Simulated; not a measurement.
Reactions of H₄OPSb (`P[O][SbH2]`).

Program: an electronic-structure code. Geometries: PBE0-D4/def2-TZVP. ΔE: electronic, gas phase. CBS: MP2 limit from def2 TZ/QZ plus the TZ coupled-cluster correction, frozen cores. This one scheme is used for every species, atoms too. Functionals use def2-TZVPP. Open shells (•) are unrestricted, without spin–orbit coupling. Spin–orbit coupling would lower the free atoms: a little for O. Elements past krypton have def2 core potentials. Bonds to Sb are less sure, by a few kJ/mol each and by 10 to 20 or more in all where they break to atoms, as the def2 sets lack core-valence functions. One conformer a species, not always the lowest.

```json
{"reaction": "`P[O][SbH2]` → 4 H• + O• + P• + Sb•", "CCSD(T)/CBS(def2) (kJ/mol)": "1845"}
{"reaction": "`P[O][SbH2]` + `C[SiH2]O` → `C[SiH](O)P` + `[OH][SbH2]`", "CCSD(T)/CBS(def2) (kJ/mol)": "?"}
{"reaction": "`P[O][SbH2]` + `C[SiH2]O` → `C[SiH2]OP` + `[OH][SbH2]`", "CCSD(T)/CBS(def2) (kJ/mol)": "1"}
{"reaction": "`P[O][SbH2]` + `N=C(F)F` → `FC(F)=NP` + `[OH][SbH2]`", "CCSD(T)/CBS(def2) (kJ/mol)": "17"}
{"reaction": "`P[O][SbH2]` + `O[SiH2]F` → `F[SiH2]OP` + `[OH][SbH2]`", "CCSD(T)/CBS(def2) (kJ/mol)": "6"}
{"reaction": "`P[O][SbH2]` + `NCS` → `NCSP` + `[OH][SbH2]`", "CCSD(T)/CBS(def2) (kJ/mol)": "?"}
{"reaction": "`P[O][SbH2]` + `N=C(O)O` → `OC(O)=NP` + `[OH][SbH2]`", "CCSD(T)/CBS(def2) (kJ/mol)": "4"}
```

Question: Fill in the missing values. (An estimate is asked.)

Answer: The calculation gave: `P[O][SbH2]` + `C[SiH2]O` → `C[SiH](O)P` + `[OH][SbH2]`: -34.2 kJ/mol; `P[O][SbH2]` + `NCS` → `NCSP` + `[OH][SbH2]`: -36.6 kJ/mol.

Largest T1 diagnostic: 0.015, for `P[O][SbH2]`.

Wall times of runs on species here (5 to 11 atoms): PBE0-D4/def2-TZVPP single point (13 runs), 1.1 to 4.5 s each on 2 to 4 threads; PBE0-D4/def2-TZVP relaxation (13 runs), 8.5 to 50 s each on 2 to 4 threads; CCSD(T)/def2-TZVPP single point (13 runs), 12 s to 3.3 min each on 2 to 4 threads; PBE0-D4/def2-TZVP vibrational analysis (11 runs), 27 s to 3.4 min each on 2 threads. They ran on various AMD EPYC and Arm Neoverse processors (where recorded). Some hosts were shared, so the times are rough. The program was a development build.
